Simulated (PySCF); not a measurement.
PySCF input:

```python
from pyscf import gto, scf, dft

mol = gto.M(
    atom='''
    C    -0.00000000   -0.00000000    0.00000000
    H     1.07877132    0.00818296    0.01706258
    H    -0.54598586    0.92977198   -0.03910430
    H    -0.53278545   -0.93795494    0.02204172
    ''',
    basis='def2-tzvpd',
    charge=0,
    spin=1,
    verbose=4,
)

mf = dft.UKS(mol, xc='pw6b95').density_fit(auxbasis='def2-universal-jkfit')
mf.grids.level = 3
mf.conv_tol = 1e-9
mf.max_cycle = 100
mf.max_memory = 1500
mf.kernel()
if not mf.converged:
    mf = mf.newton()
    mf.kernel(mf.make_rdm1())
for _ in range(2):
    mo, _, stable, _ = mf.stability(return_status=True)
    if stable:
        break
    mf.kernel(mf.make_rdm1(mo, mf.mo_occ))
mf.analyze()
```

Predict the final energy.

-39.89984 Eh (PW6B95/def2-TZVPD).
